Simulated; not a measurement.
cis-Fe(H2O)2(hfac)2 (C₁₀H₆F₁₂FeO₆) was relaxed with PBE-D4 (def2-SVP) in these states: charge +1 sextet, neutral quintet, neutral singlet, neutral triplet. The geometries follow in no particular order.

Single mean-field runs in def2-SVP are fitted with def2-universal-jkfit.

A:

```xyz
35

Fe    0.136   -0.392    0.937
O    -0.161   -2.464    1.256
H    -0.675   -2.881    1.974
H     0.630   -3.016    1.086
O     0.363   -0.070    3.038
H    -0.514    0.146    3.422
H     0.967    0.651    3.312
O    -0.586   -0.165   -0.895
C    -1.785   -0.121   -1.326
C    -1.891   -0.040   -2.869
F    -1.299   -1.119   -3.405
F    -1.257    1.064   -3.293
F    -3.170    0.005   -3.269
C    -2.948   -0.126   -0.536
C    -2.864   -0.163    0.866
C    -4.154   -0.174    1.719
F    -4.117    0.843    2.596
F    -4.201   -1.334    2.404
F    -5.254   -0.067    0.963
O    -1.791   -0.201    1.556
H    -3.931   -0.081   -1.021
O     1.819   -1.216    0.177
C     2.662   -0.641   -0.587
C     3.634   -1.614   -1.298
F     4.368   -2.252   -0.371
F     4.452   -0.968   -2.140
F     2.919   -2.520   -1.986
C     2.784    0.747   -0.792
C     2.005    1.652   -0.054
C     2.257    3.175   -0.173
F     2.613    3.654    1.031
F     1.124    3.776   -0.566
F     3.228    3.443   -1.058
O     1.082    1.343    0.775
H     3.554    1.128   -1.474
```

B:

```
atom    x (Å)    y (Å)    z (Å)
 Fe1   0.2309  -0.3938  -0.9259
  O2   0.5199  -1.9684  -2.2271
  H3   1.0146  -1.4617  -2.9142
  H4  -0.3801  -2.0796  -2.6029
  O5   1.6540   0.3913  -2.7921
  H6   2.3297   0.4113  -2.0752
  H7   1.5314   1.3190  -3.0644
  O8  -0.4219  -1.4645   0.7014
  C9   0.2916  -1.5741   1.7404
 C10  -0.4472  -2.1927   2.9455
 F11  -0.8664  -3.4382   2.6447
 F12  -1.5295  -1.4491   3.2513
 F13   0.3305  -2.2702   4.0489
 C14   1.6520  -1.2126   1.8961
 C15   2.4276  -0.7076   0.8473
 C16   3.9254  -0.4492   1.0557
 F17   4.2283   0.8243   0.7169
 F18   4.6537  -1.2664   0.2616
 F19   4.3125  -0.6487   2.3303
 O20   2.0445  -0.4486  -0.3515
 H21   2.1345  -1.3797   2.8649
 O22  -1.4562  -0.3601  -1.6911
 C23  -2.3851   0.4822  -1.3788
 C24  -3.6947   0.2345  -2.1254
 F25  -3.5056   0.3706  -3.4598
 F26  -4.6624   1.0970  -1.7524
 F27  -4.1405  -1.0193  -1.9044
 C28  -2.2588   1.5629  -0.4952
 C29  -1.0308   1.8813   0.1084
 C30  -0.9018   3.1422   0.9668
 F31  -0.0545   4.0213   0.3836
 F32  -0.4077   2.8400   2.1831
 F33  -2.0891   3.7630   1.1379
 O34   0.0770   1.2356  -0.0081
 H35  -3.1258   2.2079  -0.3163
```

C:

```csv
atom,x (Å),y (Å),z (Å)
Fe1,0.3174,-0.4728,0.0126
O2,2.0599,-1.7633,-0.5336
H3,1.7931,-2.5445,-0.0036
H4,2.6958,-1.3081,0.0610
O5,-0.0866,-2.4902,1.1054
H6,-0.7641,-2.6938,0.4176
H7,-0.5844,-2.3968,1.9393
O8,0.4700,0.8173,-1.4697
C9,-0.0470,0.7665,-2.6309
C10,0.2867,1.9794,-3.5187
F11,1.6204,2.0713,-3.6968
F12,-0.1358,3.1162,-2.9306
F13,-0.2926,1.8974,-4.7370
C14,-0.8713,-0.2594,-3.1438
C15,-1.2278,-1.3766,-2.3767
C16,-2.1356,-2.4582,-2.9814
F17,-3.2323,-2.6285,-2.2115
F18,-1.4787,-3.6391,-3.0255
F19,-2.5418,-2.1583,-4.2312
O20,-0.8670,-1.6244,-1.1721
H21,-1.2532,-0.1731,-4.1665
O22,1.7516,-0.0329,1.4079
C23,1.6316,0.7113,2.4401
C24,2.9498,0.9249,3.2042
F25,3.4575,-0.2684,3.5867
F26,2.7940,1.6849,4.3079
F27,3.8579,1.5230,2.4064
C28,0.4543,1.3100,2.9157
C29,-0.7770,1.1559,2.2432
C30,-2.0381,1.8299,2.8148
F31,-2.9507,0.8875,3.1429
F32,-2.5919,2.6449,1.8983
F33,-1.7762,2.5569,3.9227
O34,-0.9824,0.4927,1.1776
H35,0.4945,1.9186,3.8253
```

D:

Cartesian coordinates in Å:
```
Fe 0.3808 -0.7224 -0.5535
O -0.2667 -1.8291 -2.1411
H 0.4465 -2.4665 -2.3502
H -0.1909 -1.1486 -2.8475
O 2.1185 -1.8096 -0.5803
H 1.9089 -2.3587 0.2113
H 2.8787 -1.2571 -0.3100
O -1.2397 0.2009 -0.5496
C -2.2048 -0.1300 0.2247
C -3.3972 0.8302 0.1223
F -3.8336 0.9052 -1.1527
F -3.0355 2.0715 0.5097
F -4.4352 0.4393 0.8947
C -2.2690 -1.2258 1.1051
C -1.2148 -2.1402 1.2502
C -1.3586 -3.3401 2.1889
F -0.3714 -3.3403 3.1116
F -1.2615 -4.4961 1.4904
F -2.5397 -3.3460 2.8401
O -0.0816 -2.0975 0.6500
H -3.1809 -1.3742 1.6930
O 0.9569 0.4484 -1.9136
C 1.4210 1.6204 -1.6738
C 1.7516 2.4140 -2.9399
F 2.7151 1.7787 -3.6512
F 2.1937 3.6593 -2.6652
F 0.6647 2.5197 -3.7331
C 1.6566 2.1814 -0.4068
C 1.4320 1.4688 0.7842
C 1.7529 2.1215 2.1334
F 2.6767 1.3885 2.7981
F 0.6489 2.1889 2.9035
F 2.2425 3.3730 1.9927
O 0.9899 0.2691 0.9088
H 2.0453 3.2035 -0.3443
```

Judge from the bond lengths which geometry belongs to which state (an estimate).

A is the charge +1 sextet (Fe1–O5 2.138 Å, Fe1–O22 2.022 Å, Fe1–O2 2.118 Å); B is the neutral triplet (Fe1–O5 2.475 Å, Fe1–O22 1.853 Å, Fe1–O2 2.063 Å); C is the neutral quintet (Fe1–O5 2.330 Å, Fe1–O22 2.049 Å, Fe1–O2 2.236 Å); D is the neutral singlet (Fe1–O5 2.050 Å, Fe1–O22 1.885 Å, Fe1–O2 2.041 Å).

At PBE-D4/def2-SVP the charge 0 triplet is spin-contaminated (final ⟨S²⟩ up to 2.13, 2.00 for a pure state). The restricted singlet is unstable towards broken spin symmetry in Hartree–Fock (as tested in another run); at PBE-D4/def2-SVP this wasn't settled. At PBE0-D4/def2-TZVP a quintet lies 1.09 eV below the neutral triplet. At PBE0-D4/def2-TZVP a quintet lies 1.13 eV below the neutral singlet. The name describes the quintet; other states may take another shape.

Run times: 4 timed runs behind this (PBE-D4/def2-SVP relaxation; inputs of 35 atoms) took 80 s to 3.1 min of wall time each, on one NVIDIA H100 GPU, with 2 threads of AMD EPYC 7R13. Launch command: `dft run in.yaml --threads 2 --pin off --events-out ev --progress --plain --max-ram 22528MiB --backend cuda --devices 0, --max-vram 18GiB`. The hosts and some GPUs were shared, so the times are rough. The program was a development build.
